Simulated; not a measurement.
The numbers below are computed, except where a source is named.
Cu2+, configuration [Ar] 3d(up 4.75, down 4.25) (fractional occupations, a model configuration). Code: a radial shooting solver on a logarithmic mesh with Libxc functionals. Model: non-relativistic Kohn-Sham, PBEsol, spin-polarised, spherical densities, point nucleus.

Unscreened Slater integrals over Kohn-Sham orbitals (hartree). They are taken over the spin-up orbitals.

integral,value
"F0(3d,3d)",1.0214
"F2(3d,3d)",0.46533
"F4(3d,3d)",0.28810
"F0(3d,3p)",1.1032
"F2(3d,3p)",0.51560
"G1(3d,3p)",0.63705
"G3(3d,3p)",0.38516
"F0(3d,3s)",1.1214
"G2(3d,3s)",0.48021
"F0(3p,3p)",1.2067
"F2(3p,3p)",0.60176
"F0(3p,3s)",1.2276
"G1(3p,3s)",0.81143
"F0(3s,3s)",1.2505

Derived for the open shells (J is the average intra-shell exchange parameter used in DFT+U). 3d: Racah B = F2/49 - 5 F4/441 = 0.006230 hartree, C = 35 F4/441 = 0.02286 hartree, C/B = 3.67, F4/F2 = 0.619, J = (F2 + F4)/14 = 0.05382 hartree.

Run time: the run behind this took 0.2 s on one thread (processor not recorded).
